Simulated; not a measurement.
Born–Oppenheimer molecular dynamics of C2H5AlFNO (11 atoms, charge 0, multiplicity 1). It starts from a relaxed structure.

The calculation used RKS PBE0-D4/6-31G.

```yaml
ensemble: NVE (velocity Verlet)
time_step: 0.25 fs
steps_asked: 250
starting_velocities_drawn_for: 1000 K
masses: H 10 u
seed: 983760
```

Frames 1.25 fs apart, positions in Å, forces in eV/Å.

Velocities at 17.5 fs (Å/ps):

```
C -2.34 2.63 -1.25
N -0.18 -6.85 0.89
C 13.26 -3.15 -4.28
F -2.58 3.76 0.68
Al 2.28 1.56 3.87
O -9.06 -0.97 7.78
H -3.38 4.86 -10.37
H -4.39 6.35 2.42
H 3.83 4.99 0.70
H 2.02 -11.16 -10.33
H 2.29 -4.62 -1.19
```

```xyz
11
Properties=species:S:1:pos:R:3:forces:R:3 time_fs=17.5 energy_less_start_eV=0.557 T=522
C -0.470 -1.757 1.054 0.85 0.47 -1.19
N -0.398 -0.402 0.364 -0.40 -2.12 1.41
C 0.588 -0.017 -0.285 1.80 0.38 -1.24
F 1.760 -0.913 -0.605 -1.25 0.83 0.56
Al 0.625 1.834 -1.055 0.46 -1.73 -0.15
O -0.774 2.679 -0.726 -3.09 0.75 1.13
H -0.488 -1.501 2.111 -0.75 -0.41 0.15
H 0.389 -2.438 0.891 0.13 0.76 -0.13
H -1.297 -2.315 0.608 -0.56 0.35 0.72
H 1.724 2.023 -2.140 0.33 0.62 -0.26
H -1.695 2.628 -0.309 2.46 0.10 -1.00
11
Properties=species:S:1:pos:R:3:forces:R:3 time_fs=18.8 energy_less_start_eV=0.458 T=607
C -0.473 -1.753 1.051 0.99 0.47 -1.32
N -0.398 -0.411 0.366 0.63 -1.30 0.54
C 0.605 -0.021 -0.291 0.54 0.02 -0.44
F 1.756 -0.908 -0.604 -1.04 0.69 0.51
Al 0.628 1.835 -1.050 0.14 -1.53 -0.16
O -0.787 2.678 -0.716 -1.93 0.56 0.67
H -0.493 -1.496 2.098 -0.77 -0.37 0.51
H 0.383 -2.429 0.894 0.27 0.59 -0.14
H -1.293 -2.308 0.609 -0.78 0.19 0.62
H 1.726 2.010 -2.153 0.22 0.62 -0.15
H -1.690 2.623 -0.312 1.71 0.06 -0.64
11
Properties=species:S:1:pos:R:3:forces:R:3 time_fs=20.0 energy_less_start_eV=0.415 T=643
C -0.474 -1.749 1.047 1.06 0.43 -1.34
N -0.398 -0.422 0.368 1.57 -0.43 -0.30
C 0.623 -0.025 -0.298 -0.70 -0.28 0.32
F 1.752 -0.902 -0.602 -0.76 0.50 0.43
Al 0.631 1.836 -1.045 -0.22 -1.30 -0.16
O -0.801 2.677 -0.705 -0.39 0.38 0.07
H -0.499 -1.490 2.086 -0.78 -0.33 0.82
H 0.378 -2.420 0.897 0.44 0.39 -0.16
H -1.290 -2.301 0.612 -0.97 0.03 0.51
H 1.729 1.997 -2.166 0.12 0.63 -0.05
H -1.683 2.617 -0.315 0.63 -0.01 -0.14
11
Properties=species:S:1:pos:R:3:forces:R:3 time_fs=21.2 energy_less_start_eV=0.447 T=616
C -0.474 -1.744 1.042 1.04 0.35 -1.22
N -0.396 -0.433 0.370 2.28 0.40 -1.02
C 0.641 -0.029 -0.304 -1.78 -0.42 0.94
F 1.747 -0.896 -0.601 -0.39 0.25 0.33
Al 0.634 1.836 -1.041 -0.57 -1.09 -0.17
O -0.816 2.677 -0.694 1.41 0.25 -0.65
H -0.506 -1.486 2.075 -0.77 -0.31 1.03
H 0.374 -2.410 0.899 0.63 0.16 -0.18
H -1.288 -2.295 0.615 -1.12 -0.11 0.40
H 1.733 1.985 -2.180 0.01 0.64 0.07
H -1.675 2.611 -0.318 -0.74 -0.12 0.47
11
Properties=species:S:1:pos:R:3:forces:R:3 time_fs=22.5 energy_less_start_eV=0.540 T=536
C -0.472 -1.739 1.034 0.93 0.23 -0.98
N -0.391 -0.445 0.371 2.69 1.14 -1.56
C 0.656 -0.033 -0.309 -2.65 -0.37 1.39
F 1.741 -0.890 -0.599 0.05 -0.07 0.21
Al 0.636 1.835 -1.036 -0.86 -0.91 -0.18
O -0.829 2.678 -0.684 3.23 0.18 -1.37
H -0.515 -1.481 2.066 -0.75 -0.30 1.13
H 0.371 -2.400 0.902 0.83 -0.07 -0.20
H -1.288 -2.288 0.618 -1.21 -0.22 0.30
H 1.736 1.975 -2.193 -0.10 0.64 0.18
H -1.668 2.606 -0.321 -2.18 -0.25 1.10
11
Properties=species:S:1:pos:R:3:forces:R:3 time_fs=23.8 energy_less_start_eV=0.646 T=445
C -0.470 -1.734 1.026 0.74 0.09 -0.63
N -0.384 -0.454 0.370 2.81 1.74 -1.91
C 0.667 -0.038 -0.312 -3.25 -0.15 1.64
F 1.736 -0.884 -0.596 0.54 -0.42 0.07
Al 0.638 1.834 -1.032 -1.06 -0.79 -0.22
O -0.840 2.678 -0.675 4.67 0.17 -1.94
H -0.524 -1.478 2.058 -0.71 -0.31 1.12
H 0.369 -2.390 0.904 1.03 -0.31 -0.23
H -1.290 -2.282 0.623 -1.23 -0.28 0.21
H 1.739 1.965 -2.206 -0.20 0.64 0.29
H -1.664 2.599 -0.322 -3.33 -0.39 1.59
11
Properties=species:S:1:pos:R:3:forces:R:3 time_fs=25.0 energy_less_start_eV=0.705 T=394
C -0.466 -1.728 1.017 0.46 -0.07 -0.21
N -0.373 -0.462 0.367 2.63 2.15 -2.04
C 0.675 -0.043 -0.313 -3.55 0.22 1.69
F 1.731 -0.878 -0.594 1.01 -0.76 -0.06
Al 0.640 1.832 -1.028 -1.14 -0.73 -0.28
O -0.846 2.679 -0.668 5.30 0.18 -2.17
H -0.534 -1.474 2.052 -0.65 -0.32 1.02
H 0.368 -2.380 0.905 1.20 -0.54 -0.25
H -1.293 -2.276 0.627 -1.17 -0.29 0.13
H 1.742 1.956 -2.219 -0.29 0.64 0.39
H -1.666 2.593 -0.320 -3.80 -0.48 1.78
11
Properties=species:S:1:pos:R:3:forces:R:3 time_fs=26.2 energy_less_start_eV=0.689 T=408
C -0.462 -1.723 1.007 0.14 -0.23 0.22
N -0.360 -0.468 0.362 2.12 2.32 -1.90
C 0.678 -0.049 -0.312 -3.47 0.68 1.50
F 1.727 -0.873 -0.592 1.43 -1.05 -0.19
Al 0.641 1.830 -1.023 -1.10 -0.73 -0.37
O -0.847 2.679 -0.663 4.93 0.15 -1.99
H -0.546 -1.472 2.048 -0.57 -0.33 0.83
H 0.369 -2.371 0.906 1.32 -0.73 -0.25
H -1.299 -2.270 0.632 -1.05 -0.25 0.07
H 1.744 1.949 -2.231 -0.37 0.64 0.49
H -1.673 2.585 -0.316 -3.38 -0.48 1.59
11
Properties=species:S:1:pos:R:3:forces:R:3 time_fs=27.5 energy_less_start_eV=0.621 T=467
C -0.458 -1.718 0.998 -0.19 -0.36 0.61
N -0.345 -0.471 0.355 1.25 2.19 -1.46
C 0.677 -0.052 -0.309 -2.92 1.21 1.05
F 1.724 -0.869 -0.590 1.74 -1.25 -0.28
Al 0.641 1.828 -1.020 -0.96 -0.76 -0.48
O -0.843 2.680 -0.659 3.73 0.09 -1.49
H -0.558 -1.469 2.045 -0.47 -0.33 0.61
H 0.373 -2.364 0.907 1.37 -0.87 -0.25
H -1.306 -2.265 0.636 -0.86 -0.18 0.01
H 1.746 1.942 -2.242 -0.45 0.64 0.58
H -1.685 2.577 -0.310 -2.24 -0.38 1.11
11
Properties=species:S:1:pos:R:3:forces:R:3 time_fs=28.8 energy_less_start_eV=0.560 T=519
C -0.454 -1.713 0.990 -0.48 -0.46 0.93
N -0.328 -0.472 0.347 -0.01 1.75 -0.69
C 0.673 -0.055 -0.305 -1.86 1.78 0.33
F 1.722 -0.865 -0.588 1.92 -1.34 -0.35
Al 0.641 1.825 -1.016 -0.74 -0.81 -0.62
O -0.837 2.681 -0.657 2.12 0.00 -0.85
H -0.571 -1.467 2.043 -0.36 -0.32 0.37
H 0.378 -2.357 0.908 1.34 -0.94 -0.24
H -1.314 -2.260 0.641 -0.64 -0.08 -0.05
H 1.747 1.936 -2.252 -0.52 0.63 0.66
H -1.700 2.568 -0.302 -0.78 -0.21 0.50
11
Properties=species:S:1:pos:R:3:forces:R:3 time_fs=30.0 energy_less_start_eV=0.561 T=518
C -0.450 -1.709 0.983 -0.70 -0.53 1.16
N -0.311 -0.471 0.338 -1.60 1.03 0.36
C 0.666 -0.055 -0.301 -0.38 2.37 -0.62
F 1.722 -0.863 -0.586 1.97 -1.31 -0.39
Al 0.640 1.821 -1.012 -0.48 -0.85 -0.77
O -0.828 2.682 -0.656 0.52 -0.08 -0.22
H -0.585 -1.466 2.041 -0.23 -0.30 0.14
H 0.385 -2.352 0.908 1.21 -0.93 -0.21
H -1.323 -2.256 0.646 -0.39 0.02 -0.10
H 1.748 1.931 -2.262 -0.57 0.62 0.73
H -1.716 2.559 -0.293 0.63 -0.03 -0.08
11
Properties=species:S:1:pos:R:3:forces:R:3 time_fs=31.2 energy_less_start_eV=0.634 T=455
C -0.447 -1.705 0.977 -0.81 -0.59 1.29
N -0.296 -0.469 0.329 -3.27 0.18 1.50
C 0.659 -0.053 -0.297 1.29 2.87 -1.62
F 1.724 -0.862 -0.585 1.92 -1.20 -0.40
Al 0.639 1.818 -1.010 -0.21 -0.86 -0.93
O -0.818 2.683 -0.655 -0.83 -0.14 0.29
H -0.599 -1.465 2.040 -0.11 -0.27 -0.04
H 0.395 -2.349 0.907 1.00 -0.85 -0.18
H -1.333 -2.251 0.650 -0.15 0.12 -0.16
H 1.747 1.927 -2.270 -0.62 0.61 0.79
H -1.732 2.550 -0.284 1.79 0.14 -0.54
```

Of the whole run (62 fs, mean temperature of the second half 454 K): The conserved energy stayed within 0.045 meV per atom of its start (net change 0.023 meV per atom), so the integration is sound. The temperature averaged 0.45 of the 1000 K drawn at the start: a run that starts near a minimum puts about half its kinetic energy into the potential. A run of 0.062 ps of so small a system gives no equilibrium averages. Limits of this set-up: no polarisation functions.

Time of the run: 20 min on 1 thread of Arm Neoverse N1, on a shared host, peak memory 0.13 GiB.
